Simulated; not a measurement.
The gradient vanishes at this geometry of Mo2O (point group C∞v).

```xyz
3

Mo    -0.0001     0.0021    -1.8734
Mo     0.0000    -0.0002     0.0463
O      0.0001    -0.0019     1.8271
```
Charge 0, spin multiplicity 1.

**Question.** Is this stationary point a minimum or a saddle point for PBE-D3(BJ)/def2-TZVP with def2 ECPs, restricted? Give the evidence from the Hessian.

**Answer.** Minimum. Vibrational wavenumbers (cm⁻¹): 119, 119, 544, 799. The finite-difference Hessian keeps the D3 coordination weights fixed. Another start of this set ends 0.79 eV lower at this level (planar, 3 bonds (2 Mo with 2 neighbours, 1 O with 2 neighbours); Cs). Spin–orbit coupling is left out, which matters for heavy atoms. The multiplicity was held at 1; other spin states were not compared, and one may lie lower.
